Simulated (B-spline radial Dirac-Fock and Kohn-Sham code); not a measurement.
Binding energies of Mt⁸⁷⁺ at several levels of theory

System: meitnerium as Mt⁸⁷⁺, configuration [Ar] 3d4 (predicted ground configuration).

The density-functional columns are spherical, spin-unpolarised Dirac-Kohn-Sham results without Breit or QED terms: −ε is minus the orbital energy of the initial state and ΔSCF the difference of two total energies. The reference in the last column comes from Dirac-Fock ΔSCF + Breit + QED. All numbers are from a B-spline atomic structure program, in eV; a selection of levels is shown. The Kohn-Sham columns are given as differences from the reference. For the 1s level of heavy atoms much of the gap between ΔSCF and the reference is the Breit and QED part, -1363.1 eV here; for other levels the error of the functional can be larger.

| level | LDA −ε − DF | LDA ΔSCF − DF | Dirac-Fock |
| --- | --- | --- | --- |
| K | +277.6 | +1398.0 | 185315.7 |
| L1 | -202.7 | +66.4 | 43541.5 |
| L2 | -79.4 | +268.4 | 42542.9 |
| L3 | -182.3 | +66.3 | 33260.8 |
| M1 | -121.2 | -13.3 | 16591.1 |
| M2 | -65.2 | +52.0 | 16166.0 |
| M3 | -87.7 | +9.9 | 13717.5 |
| M4,5 | -96.8 | +15.0 | 12940.9 |

Values without a named source are computed, but for edge energies of neutral atoms, which are taken from tables.
